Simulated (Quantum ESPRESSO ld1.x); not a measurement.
Input (ld1.x (Quantum ESPRESSO 7.5)):

```
 &input
    zed=84.0,
    iswitch=1,
    rel=2,
    dft='RXC-VWN',
    config='[Hg] 6p3 7s0 5f0',
    rel_dist='energy',
    verbosity='high',
    lsmall=.true.,
    prefix='ld1',
    max_out_wfc=37,
    file_charge='ld1.rho',
 /
```

Command: `OMP_NUM_THREADS=1 ld1.x < ld1.in > ld1.out`

It prints (banner and zero overlaps left out):

```
     Program LD1 v.7.5 starts

     --------------------------- All-electron run ----------------------------

     dirac relativistic calculation

     atomic number is 84.00
     dft =RXC-VWN   lsd =0 sic =0 latt =0  beta=0.20 tr2=1.0E-14
     Exchange-correlation= RXC-VWN
                           (   3   2   0   0   0   0   0)
     mesh =2131 r(mesh) = 100.40211 a.u. xmin = -8.00 dx = 0.00800
     1 Ry =  13.60569312 eV, c = 137.03599908

     n l j   nl                  e(Ry)          e(Ha)          e(eV)
     Spin orbit split results
     1 0 0.5 1S 1( 2.00)   -6793.497639272   -3396.748819636 -92430.2441117
     2 0 0.5 2S 1( 2.00)   -1226.794144260    -613.397072130 -16691.3846519
     2 1 0.5 2P 1( 2.00)   -1179.825515679    -589.912757840 -16052.3439050
     2 1 1.5 2P 1( 4.00)   -1001.827064106    -500.913532053 -13630.5515965
     3 0 0.5 3S 1( 2.00)    -298.312039342    -149.156019671  -4058.7420622
     3 1 0.5 3P 1( 2.00)    -276.983447402    -138.491723701  -3768.5517855
     3 1 1.5 3P 1( 4.00)    -236.944181405    -118.472090703  -3223.7898195
     4 0 0.5 4S 1( 2.00)     -69.751828635     -34.875914317   -949.0219752
     4 1 0.5 4P 1( 2.00)     -60.419409239     -30.209704620   -822.0479408
     4 1 1.5 4P 1( 4.00)     -50.461235920     -25.230617960   -686.5600905
     3 2 1.5 3D 1( 4.00)    -202.041190617    -101.020595308  -2748.9104377
     3 2 2.5 3D 1( 6.00)    -193.536094995     -96.768047498  -2633.1927167
     5 0 0.5 5S 1( 2.00)     -13.117143965      -6.558571983   -178.4678354
     5 1 0.5 5P 1( 2.00)      -9.815540909      -4.907770454   -133.5472374
     5 1 1.5 5P 1( 4.00)      -7.823005440      -3.911502720   -106.4374113
     4 2 1.5 4D 1( 4.00)     -35.272707015     -17.636353507   -479.9096273
     4 2 2.5 4D 1( 6.00)     -33.404652770     -16.702326385   -454.4934545
     6 0 0.5 6S 1( 2.00)      -1.806115158      -0.903057579    -24.5734486
     5 2 1.5 5D 1( 4.00)      -3.168552640      -1.584276320    -43.1103549
     5 2 2.5 5D 1( 6.00)      -2.914845202      -1.457422601    -39.6584893
     4 3 2.5 4F 1( 6.00)     -13.554818962      -6.777409481   -184.4227071
     4 3 3.5 4F 1( 8.00)     -13.115750411      -6.557875205   -178.4488752
     6 1 0.5 6P 1( 2.00)      -1.090463874      -0.545231937    -14.8365168
     6 1 1.5 6P 1( 1.00)      -0.886663838      -0.443331919    -12.0636761
     7 0 0.5 7S 1( 0.00)      -0.369464062      -0.184732031     -5.0268147
     5 3 2.5 5F 1( 0.00)      -0.069096299      -0.034548150     -0.9401030
     5 3 3.5 5F 1( 0.00)      -0.069080872      -0.034540436     -0.9398931
     Averaged results
     1 0     1S 1( 2.00)   -6793.497639272   -3396.748819636 -92430.2441117
     2 0     2S 1( 2.00)   -1226.794144260    -613.397072130 -16691.3846519
     2 1     2P 1( 6.00)   -1061.159881297    -530.579940648 -14437.8156994
     3 0     3S 1( 2.00)    -298.312039342    -149.156019671  -4058.7420622
     3 1     3P 1( 6.00)    -250.290603404    -125.145301702  -3405.3771415
     4 0     4S 1( 2.00)     -69.751828635     -34.875914317   -949.0219752
     4 1     4P 1( 6.00)     -53.780627026     -26.890313513   -731.7227073
     3 2     3D 1(10.00)    -196.938133244     -98.469066622  -2679.4798051
     5 0     5S 1( 2.00)     -13.117143965      -6.558571983   -178.4678354
     5 1     5P 1( 6.00)      -8.487183930      -4.243591965   -115.4740200
     4 2     4D 1(10.00)     -34.151874468     -17.075937234   -464.6599236
     6 0     6S 1( 2.00)      -1.806115158      -0.903057579    -24.5734486
     5 2     5D 1(10.00)      -3.016328177      -1.508164089    -41.0392355
     4 3     4F 1(14.00)     -13.303922647      -6.651961324   -181.0090889
     6 1     6P 1( 3.00)      -0.954597183      -0.477298592    -12.9879563
     7 0     7S 1( 0.00)      -0.369464062      -0.184732031     -5.0268147
     5 3     5F 1( 0.00)      -0.069087484      -0.034543742     -0.9399831

     final scf error:  5.5E-15 reached in  33 iterations

     Etot =  -44374.627826 Ry,  -22187.313913 Ha, -603747.568651 eV

     Ekin =   51934.333824 Ry,   25967.166912 Ha,  706602.608550 eV
     Encl = -112595.864897 Ry,  -56297.932449 Ha,-1531944.784709 eV
     Eh   =   16978.827327 Ry,    8489.413663 Ha,  231008.714197 eV
     Exc  =    -691.924079 Ry,    -345.962040 Ha,   -9414.106689 eV
```

Run on one thread of a shared host, so times are rough (Intel(R) Xeon(R) Processor @ 2.60GHz): 0.92 s of CPU time, 0.97 s wall, 33 iterations on 2131 mesh points.
